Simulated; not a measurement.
`OCF` + `BO` → `BOCO` + H–F  (substitution at a C–F bond)

Calculated with an electronic-structure code (gas phase, PBE0-D4/def2-TZVP geometries, no zero-point term in ΔE). CCSD(T)/CBS adds triple-zeta CCSD(T) − MP2 to the extrapolated MP2 energy (def2 sets, frozen cores). This one scheme is used for every species. One conformer a species, not always the lowest.

`OCF`:

Cartesian coordinates in Å:
```
O -0.510 0.739 -0.603
C 0.247 -0.241 -0.019
F -0.551 -1.182 0.601
H -0.908 1.284 0.083
H 0.923 0.144 0.753
H 0.799 -0.744 -0.815
```

`BO`:

Cartesian coordinates in Å:
```
B -0.294 -0.300 -0.032
O 0.193 0.957 -0.046
H -1.462 -0.428 -0.253
H 0.428 -1.234 0.194
H 1.135 1.005 0.137
```

`BOCO`:

Z-matrix (Å, degrees):
```
C
O 1 1.416
O 1 1.382 2 111.0
H 1 1.096 2 106.2 3 -122.2
H 1 1.093 2 110.1 3 118.1
B 2 1.344 1 121.5 3 -104.2
H 3 0.962 1 108.8 2 -65.4
H 6 1.202 2 120.0 1 -2.9
H 6 1.196 2 117.0 1 177.8
```

H–F:

```xyz
2

F     0.073    0.427   -0.154
H    -0.073   -0.427    0.154
```

| species | SCS-MP2/def2-QZVPP energy (Eh) |
| --- | --- |
| `OCF` | -214.72738 |
| `BO` | -101.75932 |
| `BOCO` | -216.12283 |
| H–F | -100.36288 |

Task: Work out ΔE.

Result: ΔE = (-216.12283) + (-100.36288) − (-214.72738) − (-101.75932) = 0.00099 Eh = +0.03 eV. CCSD(T)/CBS gives +0.01 eV.

Task: What do rigid-rotor, harmonic-oscillator terms from PBE0-D4/def2-TZVP frequencies (298.15 K, 1 bar) make of the CCSD(T)/CBS value? (Estimate.)

Result: Computed: ΔZPE = -0.05 eV, ΔH = -0.02 eV, ΔS = -20 J/(mol·K), ΔG = +0.04 eV.

Largest T1 diagnostic among the species: 0.014.

From BLYP to BHLYP (50 % exact exchange), in def2-TZVPP and without D4, ΔE moves by −0.04 eV. At CCSD(T), def2-SVP lies +0.13 eV from the extrapolated value and def2-TZVPP +0.03 eV. In def2-TZVPP, CCSD(T) changes the Hartree–Fock value by −0.14 eV (the triples alone add −0.02 eV) and MP2 changes it by −0.18 eV.

Wall times of runs on species here (2 to 9 atoms): CCSD(T)/def2-SVP single point (4 runs), 0.15 to 3.6 s each; PBE0-D4/def2-TZVPP single point (4 runs), 0.15 to 3.1 s each; CCSD(T)/def2-TZVPP single point (4 runs), 0.25 to 61 s each; MP2/def2-QZVPP single point (2 runs), 4.3 to 20 s each; PBE0-D4/def2-TZVP vibrational analysis (4 runs), 1.2 s to 2 min each; CCSD(T)/def2-QZVPP single point (2 runs), 0.75 to 37 s each. They ran on 2 threads of Intel Xeon Platinum 8375C (where recorded). Some hosts were shared, so the times are rough. The program was a development build.
